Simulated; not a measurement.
Reactions of CH$_{7}$ClGeO$_{2}$Si, SMILES `C[O][Ge]([OH])([SiH3])[Cl]`.

Calculated with an electronic-structure code (gas phase, PBE0-D4/def2-TZVP geometries, no zero-point term in ΔE). CCSD(T)/CBS adds triple-zeta CCSD(T) − MP2 to the extrapolated MP2 energy (def2 sets, frozen cores). This one scheme is used for every species, atoms too. No spin–orbit coupling; open shells (•) take unrestricted orbitals. Spin–orbit coupling would lower the free atoms: a little for C, Cl, O, Si; clearly for Ge. For Ge outer-core shells are correlated without core-valence functions, so the limit isn't a true one: a few kJ/mol of doubt a bond, and 10 to 20 or more in all where bonds break to atoms. Scalar relativity is left out up to krypton. One conformer a species, not always the lowest.

Problem. Order these by ΔE at CCSD(T)/CBS, lowest first. (An estimate is asked.)
A. `C[O][Ge]([OH])([SiH3])[Cl]` → C• + Cl• + Ge• + 7 H• + 2 O• + Si•
B. `C[O][Ge]([OH])([SiH3])[Cl]` → `CO[SiH3]` + `[OH][Ge][Cl]`
C. `C[O][Ge]([OH])([SiH3])[Cl]` → `C[O][Ge]([OH])[Cl]`• + `[SiH3]`•
D. `C[O][Ge]([OH])([SiH3])[Cl]` + `N[SiH2]O[SiH3]` → `[SiH3]N[SiH2]O[SiH3]` + `C[O][GeH]([OH])[Cl]`
E. `C[O][Ge]([OH])([SiH3])[Cl]` + H₂ → `C[O][GeH]([OH])[Cl]` + SiH₄
F. `C[O][Ge]([OH])([SiH3])[Cl]` + `[CH3][Ge]([OH])([OH])[F]` → `C[O][Ge]([OH])([F])[Cl]` + `[CH3][Ge]([OH])([OH])[SiH3]`
G. `C[O][Ge]([OH])([SiH3])[Cl]` + `CN[SiH](N)F` → `CN[SiH](N)[SiH3]` + `C[O][Ge]([OH])([F])[Cl]`

Solution. D (-34.1 kJ/mol), E (+1.7 kJ/mol), B (+13.2 kJ/mol), F (+34.2 kJ/mol), G (+135.3 kJ/mol), C (+326.6 kJ/mol), A (+4444.3 kJ/mol).

Largest T1 diagnostic: 0.015, for `C[O][Ge]([OH])[Cl]`•.

Wall times of runs on species here (2 to 15 atoms): PBE0-D4/def2-TZVP relaxation (15 runs), 0.15 s to 4 min each on 2 to 4 threads, plus one NVIDIA H100 GPU for 6 of the runs; PBE0-D4/def2-TZVP vibrational analysis (9 runs), 0.15 s to 3.1 min each on 2 to 4 threads. They ran on various AMD EPYC and Intel Xeon processors (where recorded). Some hosts and some GPUs were shared, and the program was a development build.
